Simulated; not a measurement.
The numbers below are computed, except where a source is named.
Species: Rn2+. Configuration: [Hg] 6p2 6d2 (not the ground configuration). Level of theory: Dirac Kohn-Sham, PBE, spin-unpolarised, spherical densities, point nucleus; open shells are shared between the two j in proportion to 2j + 1 (a radial shooting solver on a logarithmic mesh with Libxc functionals).

Spin-orbit splittings of the eigenvalues, e(l+1/2) - e(l-1/2), with zeta = 2 splitting/(2l+1) and mean radii in bohr:

shell  occ.  splitting (eV)  zeta (eV)  <r> j=l-1/2  <r> j=l+1/2
2p        6            2752       1835      0.05102      0.06045
3p        6           622.4      414.9       0.1532       0.1703
3d       10           130.2      52.10       0.1475       0.1526
4p        6           156.5      104.3       0.3563       0.3915
4d       10           29.14      11.65       0.3924       0.4033
4f       14           7.042      2.012       0.4043       0.4101
5p        6           32.73      21.82       0.8110       0.8944
5d       10           4.477      1.791        1.050        1.083
5f        0          0.1656    0.04732        2.620        2.682
6p        2           4.808      3.205        2.018        2.243
6d        2          0.4112     0.1645        3.199        3.288
7p        0          0.9770     0.6513        4.663        5.060

The run behind this needed 0.33 s of wall time on one thread (processor not recorded).
